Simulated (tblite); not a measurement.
Compound: C3H10PSi2 (doublet state).
Numbering: `[CH2:1]=[C:2][CH2:3][Si@@H:4]([SiH3:5])[PH2:6]` (hydrogens: H7, H8 on C1; H9, H10 on C3; H11 on Si4; H12, H13, H14 on Si5; H15, H16 on P6)
Bond orders are those of one Lewis drawing.

Computed with GFN2-xTB (tblite), gas phase: L-BFGS steps from a force-field or distance-geometry start until the largest atomic force falls under 0.01 eV/Å.

Step 38: E = -472.0670 eV
```
atom  x, y, z in Å  |  force x, y, z in eV/Å
C1      3.1693    0.8216    0.1828   -0.019  -0.044   0.025
C2      1.8778    0.8925    0.1177    0.032  -0.001  -0.015
C3      0.6961    0.5210   -0.6197    0.065   0.017  -0.014
Si4    -0.6820   -0.0564    0.6326    0.014   0.095  -0.039
Si5    -2.7706    0.3732   -0.3124    0.051  -0.012   0.029
P6     -0.2899   -2.2188    1.1413    0.010   0.001   0.048
H7      3.7336    1.2339    1.0096   -0.047  -0.016  -0.016
H8      3.7965    0.3543   -0.5836   -0.034   0.037  -0.014
H9      0.8978   -0.2889   -1.3354   -0.018  -0.011   0.017
H10     0.3283    1.3782   -1.1882    0.031   0.012   0.039
H11    -0.4358    0.6821    1.8851    0.012  -0.043  -0.006
H12    -3.4567   -0.8593   -0.6995   -0.058  -0.023  -0.032
H13    -2.6267    1.1947   -1.5161   -0.023   0.003  -0.057
H14    -3.6544    1.1087    0.5871   -0.025   0.000   0.038
H15     0.6840   -2.4045    0.1789    0.015  -0.006  -0.002
H16    -1.2748   -2.7233    0.3109   -0.008  -0.011  -0.001
```

Step 39: E = -472.0682 eV
```
atom  x, y, z in Å  |  force x, y, z in eV/Å
C1      3.1679    0.8175    0.1854   -0.013  -0.043   0.024
C2      1.8761    0.8885    0.1221    0.027  -0.005  -0.051
C3      0.6978    0.5216   -0.6232    0.044   0.008  -0.001
Si4    -0.6821   -0.0502    0.6283    0.009   0.050   0.007
Si5    -2.7742    0.3747   -0.3115    0.072  -0.025   0.030
P6     -0.2841   -2.2138    1.1412   -0.005   0.033   0.021
H7      3.7314    1.2166    1.0188   -0.041  -0.012  -0.010
H8      3.7962    0.3642   -0.5888   -0.043   0.039  -0.009
H9      0.8970   -0.2942   -1.3329   -0.006   0.012   0.008
H10     0.3290    1.3772   -1.1935    0.061   0.007   0.037
H11    -0.4337    0.6851    1.8823    0.009  -0.035  -0.010
H12    -3.4555   -0.8601   -0.6972   -0.067  -0.035  -0.033
H13    -2.6314    1.1909   -1.5182   -0.027   0.018  -0.061
H14    -3.6582    1.1063    0.5898   -0.030   0.010   0.039
H15     0.6880   -2.3978    0.1758    0.006  -0.007   0.004
H16    -1.2718   -2.7177    0.3127    0.004  -0.015   0.006
```

Task: Estimate the geometry and energy of step 40. (The exact step hangs on the optimiser's Hessian estimate; all steps are aligned on step 39, rigid shifts and turns removed.)

Result: E = -472.0693 eV, largest force 0.087 eV/Å
```
atom  x, y, z in Å  |  force x, y, z in eV/Å
C1      3.1671    0.8125    0.1881    0.004  -0.035   0.017
C2      1.8757    0.8828    0.1242    0.012  -0.005  -0.065
C3      0.6998    0.5214   -0.6264    0.011  -0.002   0.007
Si4    -0.6822   -0.0430    0.6248    0.009  -0.009   0.043
Si5    -2.7767    0.3755   -0.3100    0.052  -0.028   0.011
P6     -0.2785   -2.2080    1.1410   -0.017   0.056  -0.011
H7      3.7278    1.2006    1.0279   -0.028  -0.008   0.002
H8      3.7975    0.3748   -0.5931   -0.042   0.034  -0.010
H9      0.8942   -0.2994   -1.3311    0.006   0.025  -0.007
H10     0.3308    1.3763   -1.1971    0.082   0.013   0.025
H11    -0.4310    0.6876    1.8801    0.008  -0.018  -0.002
H12    -3.4559   -0.8613   -0.6956   -0.060  -0.027  -0.025
H13    -2.6364    1.1873   -1.5209   -0.031   0.019  -0.045
H14    -3.6632    1.1042    0.5924   -0.018   0.008   0.027
H15     0.6922   -2.3902    0.1724   -0.009  -0.008   0.016
H16    -1.2688   -2.7122    0.3145    0.019  -0.014   0.016
```

The energy changes by -0.0011 eV. The first-order estimate −F·Δx gives -0.0016 eV and the mean of the old and new forces, exact on a quadratic surface, -0.0011 eV. The step makes an angle of 77° with the force vector and moves no atom by more than 0.019 Å.

What follows is the cost of the whole relaxation. On AMD EPYC, one thread, no GPU, shared host, this took 3.8 s wall.
